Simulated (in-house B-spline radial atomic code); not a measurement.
**Binding energies in Rn LXXVIII (Rn77+)**

NIST's tabulated ground configuration is [He] 2s2 2p5; each binding energy is the energy of the ion with one electron taken from that subshell, relaxed, less that of the parent. Level of theory: Dirac-Hartree-Fock, average of configuration, Fermi nucleus of rms radius 5.6915 fm; calculated with an all-electron radial atomic-structure program (B-spline basis). Energies include first-order Breit, QED and recoil terms.

| subshell | X-ray name | binding energy (eV) | -ε (eV) | relaxation (eV) |
| --- | --- | --- | --- | --- |
| 1s | K | 106648 | 107225.7 | 23.1 |
| 2s | L1 | 25569.9 | 25647.6 | 2.5 |
| 2p | L2,3 | 23130.4 | 23183.8 | 3.1 |

Relaxation = -ε minus the binding energy without Breit, QED and recoil terms.

Question: What does it cost to remove two 1s electrons?

Answer: 215240 eV, which is 1945 eV more than the two single binding energies together.

Question: What does it cost to remove two 2p electrons?

Answer: 46687 eV, which is 426.7 eV more than the two single binding energies together.

Timing: 6 timed runs behind this needed 0.14 to 0.41 s of wall time each (median 0.15 s), on one thread (processor not recorded).
